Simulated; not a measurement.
Problem. No2+, configuration [Rn] 5f14. Method: scalar-relativistic Kohn-Sham, r2SCAN, spin-polarised, spherical densities, finite nucleus; meta-GGA in the generalised Kohn-Sham scheme; Fermi nuclear charge, rms radius 5.9 fm (estimated from 0.836 A^(1/3) + 0.57 fm); computed with a radial shooting solver on a logarithmic mesh with Libxc functionals. Some entries of the table are withheld. Estimate them.

| orbital | occ. | eigenvalue (hartree) | <r> (bohr) | <1/r> (bohr^-1) |
|---|---|---|---|---|
| 1s | 2 | -5516.451 | 0.01161 | 149.8 |
| 2s | 2 | -1076.676 | (1) | 35.42 |
| 2p | 6 | -857.0575 | 0.04691 | 27.63 |
| 3s | 2 | -281.4059 | 0.1260 | 12.90 |
| 3p | 6 | -221.6733 | 0.1328 | 10.76 |
| 3d | 10 | -177.8392 | 0.1216 | 9.830 |
| 4s | 2 | -76.43045 | 0.2701 | 5.650 |
| 4p | 6 | -56.96130 | 0.2955 | 4.821 |
| 4d | 10 | -40.16966 | 0.3054 | 4.341 |
| 4f | 14 | -23.43450 | 0.2946 | 3.995 |
| 5s | 2 | -18.09099 | 0.5476 | 2.611 |
| 5p | 6 | -11.85557 | 0.6224 | 2.209 |
| 5d | 10 | -6.04445 | (2) | 1.861 |
| 6s | 2 | (3) | 1.211 | 1.100 |
| 6p | 6 | -1.52644 | 1.546 | 0.8340 |
| 5f | 14 | -0.77020 | 1.043 | 1.288 |
| 7s | 0 | -0.55656 | (4) | 0.3968 |
| 6d | 0 | -0.45173 | 2.597 | 0.4880 |

Solution. 
(1) 2s <r> (bohr): 0.04868
(2) 5d <r> (bohr): 0.7168
(3) 6s eigenvalue (hartree): -2.94701
(4) 7s <r> (bohr): 3.165

Cost: the run behind this took 0.37 s of wall time on one thread (processor not recorded).
